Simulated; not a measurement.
Values are calculated unless marked as measured or tabulated.
The actinium ion Ac+ inside a hard spherical wall (all orbitals vanish at R), configuration held at [Rn] 7s2 and not refilled when levels cross. Code: a radial shooting solver on a logarithmic mesh with Libxc functionals. Model: scalar-relativistic Kohn-Sham, r2SCAN, spin-polarised, spherical densities, finite nucleus; meta-GGA in the generalised Kohn-Sham scheme; Fermi nuclear charge, rms radius 5.6697 fm. Eigenvalues in eV for spin up, with the zero of energy where the potential of the charges vanishes at infinity; a dash marks a level that is unbound or too diffuse for the functional's potential to be trusted. A positive occupied level is held by the wall or, in an anion where self-interaction has pushed it up, behind a barrier. The pressure on the wall is -dE/dV.

R (bohr)  E (hartree)  kinetic (hartree)    e(5d)    e(6s)    e(6p)   e(7s)  e(6d, empty)  e(7p, empty)  pressure (GPa)
free      -25694.3526          29796.781  -89.003  -48.731  -27.724  -9.273        -8.027        -5.300               0
20        -25694.3526          29796.781  -89.003  -48.731  -27.724  -9.273        -8.027        -5.300        < 0.0001
10        -25694.3519          29796.790  -88.961  -48.690  -27.685  -9.240        -7.995        -5.192          0.0227
7         -25694.3211          29797.026  -88.214  -47.977  -27.015  -8.462        -7.377        -3.442            1.76
6         -25694.2529          29797.415  -87.294  -47.122  -26.230  -7.122        -6.503        -0.881            7.40
4         -25693.2172          29802.255  -80.513  -41.451  -20.814   7.941         1.608        22.107             227
3         -25689.2364          29818.407  -66.448  -29.665   -6.917  50.102        23.390        75.912            2210
2.5       -25682.0458          29844.631  -51.059  -13.284   14.427  109.98        55.152        146.76            8650
2         -25660.5150          29918.264  -20.059   31.722   72.773  252.34        133.97        308.03           43900

Timing: 9 timed runs behind this took 0.26 to 0.31 s of wall time each (median 0.29 s), on one thread (processor not recorded).
